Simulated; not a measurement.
Values are calculated unless marked as measured or tabulated.
Isoelectronic series with 20 electrons, each ion in its NIST ground configuration. Level of theory: scalar-relativistic Kohn-Sham, PBE, spin-unpolarised, spherical densities, point nucleus (a radial shooting solver on a logarithmic mesh with Libxc functionals). Total energies (hartree) and mean radii <r> (bohr) (* marks an orbital that is empty in some or all of the ions):

ion    configuration  E (hartree)     4s*      3d      3p      3s       2p
Cs35+       [Ar] 3d2   -6863.4194  0.5362  0.2415  0.2714  0.2779  0.09733
Eu43+       [Ar] 3d2   -9286.5858  0.4468  0.2029  0.2287  0.2336  0.08314
Lu51+       [Ar] 3d2  -12135.4117  0.3810  0.1748  0.1970  0.2002  0.07229
Au59+       [Ar] 3d2  -15447.6763  0.3302  0.1533  0.1725  0.1738  0.06370
Fr67+       [Ar] 3d2  -19274.1620  0.2895  0.1364  0.1530  0.1523  0.05670
Am75+       [Ar] 3d2  -23685.4502  0.2558  0.1227  0.1369  0.1342  0.05089
Lr83+       [Ar] 3d2  -28784.8136  0.2270  0.1113  0.1235  0.1186  0.04596

Timing: 7 timed runs behind this took 0.06 to 0.07 s of wall time each (median 0.06 s), on one thread (processor not recorded).
